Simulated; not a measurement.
`C[SiH2][SiH](C)F` + `BN[SiH3]` → `BN([SiH3])[SiH2]C` + `C[SiH2]F` at 700 K and 1 bar (cleavage of the Si–Si bond).

Calculated with an electronic-structure code (gas phase, PBE0-D4/def2-TZVP geometries, no zero-point term in ΔE). CCSD(T)/CBS is the MP2 limit (def2-TZVPP, def2-QZVPP) plus CCSD(T) − MP2 in def2-TZVPP, frozen cores. Each species was taken in one conformer, which may not be the lowest.

```
            species  CCSD(T)/CBS energy (Eh)  H − E (kJ/mol)  S (J/(mol·K))
 `C[SiH2][SiH](C)F`               -759.55623           369.6          542.8
         `BN[SiH3]`               -372.22946           227.4          384.8
`BN([SiH3])[SiH2]C`               -701.80462           386.8          542.6
         `C[SiH2]F`               -430.00374           203.1          369.0
```

H − E and S are ideal-gas, rigid-rotor, harmonic terms from PBE0-D4/def2-TZVP, for one conformer and one mirror image of each species. 1 Eh = 2625.50 kJ/mol, R = 8.31446 J/(mol·K).

**Question.** By hand: ΔE, ΔH, ΔS and ΔG.

**Answer.** ΔE = (-701.80462) + (-430.00374) − (-759.55623) − (-372.22946) = -0.02267 Eh = -59.5 kJ/mol. Δ(H − E) = 386.8 + 203.1 − 369.6 − 227.4 = -7.1, so ΔH = -66.6 kJ/mol. ΔS = 542.6 + 369.0 − 542.8 − 384.8 = -16.0 J/(mol·K). ΔG = -66.6 − 700 × (-16.0)/1000 = -55.4 kJ/mol.

**Question.** By hand: the equilibrium constant, and the temperature at which ΔG would vanish if ΔH and ΔS stayed fixed.

**Answer.** log₁₀ K = −ΔG/(RT ln 10) = 4.1. ΔG = 0 at ΔH/ΔS = 4162 K, far beyond where these terms or the molecules hold.

ΔH outweighs TΔS. A doubt of 5 kJ/mol in ΔE shifts log₁₀ K by 0.4 here. Other conformers and mirror images would add mixing entropy, several J/(mol·K) or more a flexible species. Modes under 60 cm⁻¹, often nearly free rotors, make the harmonic entropy too high. These are equilibria of isolated gas molecules and say nothing of rates. Largest T1 diagnostic: 0.012 (customary marks: 0.02 for closed shells, 0.045 for open ones).

Wall-clock times of runs on species here (8 to 15 atoms): PBE0-D4/def2-TZVPP single point (4 runs), 1 to 3 s each on 2 to 4 threads, plus one NVIDIA H100 GPU for one of the runs; PBE0-D4/def2-TZVP vibrational analysis (4 runs), 32 s to 1.8 min each on 2 to 4 threads, plus one NVIDIA H100 GPU for one of the runs. They ran on various AMD EPYC and Arm Neoverse processors. The hosts and some GPUs were shared, so the times are rough. The program was a development build.
